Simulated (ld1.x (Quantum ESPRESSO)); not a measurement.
Results of a calculation; reference values are marked as such.
Hardness and transferability of assorted potentials

Generated with ld1.x 7.5 (TM, RRKJ, ultrasoft, PAW), atompaw 4.2 or ONCVPSP 4.0.1. The cutoff is in Ry: for ld1.x and atompaw files where the sum of valence levels is converged to 10 mRy in a Bessel basis, for ONCV files where the hardest occupied wave has 1 mHa per electron of residual kinetic energy. The error is the largest all-electron minus pseudo excitation energy over each file’s own test configurations (ionisations up to +4, promotions, holes and added fractions of an electron), all of which were solved. The labels leave out finer settings (local radius, basis sizes, second energies), which also bear on the numbers. Spin-polarised tests are not counted. The rows are a selection from randomly drawn settings: files with unsolved tests, undetermined cutoffs or missed reference levels are left out.

A true bound ghost makes a file unfit for plane-wave use even where its test errors are small: the radial tests pick states by their node count and pass the ghost by.

```csv
element,potential,cutoff (Ry),largest error (meV),bound ghosts
Ca,"RRKJ, PBE, scalar-relativistic, rc 3.00/1.95/2.00 (spd), local s, core correction no, reference 3p6 3d1 4s1 4p0",35,-718,none
Cu,"TM, PBE, scalar-relativistic, rc 1.00/0.70/1.55 (spd), local smoothed, core correction yes, reference 3s2 3p6 3d9 4s0 4p0",200,+1332,none
Sr,"TM, LDA (PZ), scalar-relativistic, rc 2.60/3.40/2.35 (spd), local smoothed, core correction no, reference 4d1 5s1 5p0",15,+265,"s, p"
Pt,"ultrasoft, PW91, scalar-relativistic, rc 1.55/1.60/1.35 (spd), local smoothed, core correction no, reference 5s2 5p6 5d8 6s2 6p0",55,-162,none
Po,"TM semilocal, LDA (PZ), scalar-relativistic, rc 1.85/2.10/1.20 (spd), local p, core correction no, reference 5d10 6s2 6p4",90,-143,none
At,"TM, PBEsol, scalar-relativistic, rc 1.45/2.00/2.00 (spd), local d, core correction yes, reference 6s2 6p5",60,-312,"s, p"
```

Fill in the row for Zn: PAW, LDA (PZ), scalar-relativistic, rc 1.80/2.60/1.00 (spd), local smoothed, core correction yes, reference 3d10 4s1 4p1.

cutoff 160 Ry, largest error -125 meV, bound ghosts: none.

Fill in the row for Ar: TM, PW91, scalar-relativistic, rc 1.00/1.30/1.35 (spd), local s, core correction yes, reference 3s2 3p6.

cutoff 80 Ry, largest error +223 meV, bound ghosts: none.

Timing: 8 timed runs behind this needed 0.89 to 5.8 s of wall time each (median 2.3 s), on one thread (processor not recorded).
